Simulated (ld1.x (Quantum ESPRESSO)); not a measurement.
# Configuration tests for K (Z = 19) (PAW)

potassium, PAW, made with ld1.x (Quantum ESPRESSO) 7.5 (PBE, scalar-relativistic). Core [Ne], reference 3s2 3p6 3d0.5 4s0.5 4p0. Waves: 3s (bound): rcut 2.05, rcutus 2.55 bohr; 4s (bound): rcut 2.05, rcutus 2.55 bohr; 3p (bound): rcut 2.45, rcutus 2.70 bohr; 4p (bound, empty): rcut 2.45, rcutus 2.70 bohr; 3d (bound): rcut 3.15, rcutus 4.35 bohr; 3d channel at 3.4 Ry: rcut 3.15, rcutus 4.35 bohr. Local part: all-electron potential smoothed inside 2.95 bohr (lloc = -1). Core correction: Bessel-smoothed model core, default radius (core density twice the valence density). Augmentation charge: BESSEL, radius 2.30 bohr.

Energies are relative to the spin-unpolarised reference configuration 3s2 3p6 3d0.5 4s0.5 4p0; without spin polarisation the order of configurations can differ from experiment. Not all tests gave a result: test run stopped at test 4 of 7 (negative rho).

```csv
valence configuration,charge,ΔE all-electron (eV),error AE − PS (meV)
3s2 3p6 3d0 4s1 4p0,0,-1.218,+0.6
3s2 3p6 3d0 4s0 4p0,+1,3.096,+0.7
3s2 3p6 3d0 4s0.5 4p0,+0.5,0.424,+0.1
```

Levels in the configuration 3s2 3p6 3d0 4s1 4p0:

```
level  all-electron (eV)  pseudo (eV)
   3s            -35.343      -35.346
   3p            -18.813      -18.814
   4s             -2.319       -2.320
```

Run time: the run behind this took 1.5 s of wall time on one thread (processor not recorded).
